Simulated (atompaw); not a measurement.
Pseudopotential generation for Md: PAW (atompaw), PBE, scalar-relativistic.

mendelevium, PAW, made with atompaw 4.2.0.5 (PBE, scalar-relativistic). Core [Xe] 4f14 5d10, reference 5f13 6s2 6p6 6d0.5 7s1.5 7p0. Waves: 6s (bound): rc 1.85 bohr; 7s (bound): rc 1.90 bohr; 6p (bound): rc 2.00 bohr; 7p (bound, empty): rc 2.65 bohr; 6d (bound): rc 3.00 bohr; 6d channel at 1.7 Ry: rc 3.00 bohr; 5f (bound): rc 0.90 bohr; 5f channel at 0.5 Ry: rc 0.90 bohr. Local part: bessel scheme, radius 2.95 bohr. Core correction: smooth core density matched at 2.85 bohr. Augmentation charge: sinc compensation charge, radius 2.65 bohr; PAW radius 3.00 bohr; waves and projectors: custom rrkj gramschmidtortho.

(1) Estimate the cutoffs (Ry, on a coarse ladder) from which the occupation-weighted sum of valence levels, in a spherical-Bessel basis at the reference potential, stays within 10 and 1 mRy of its value at 400 Ry.

(2) Does the potential have ghost states?

(3) Is the overlap operator S = 1 + Σ q|β⟩⟨β| positive definite (Bessel basis up to 400 Ry)?

(4) Which valence shell sets the plane-wave cutoff?

Results:

(1) 260 Ry and over 300 Ry.

(2) No extra level below or beside the all-electron valence levels (s, p, d, f tested).

(3) Yes: its lowest eigenvalue is 0.07 (p channel).

(4) 5f: its level needs 260 Ry to come within 1 mRy, against 25 Ry for 7s.

The atompaw run behind this took 61 s (wall time) on one thread (processor not recorded).
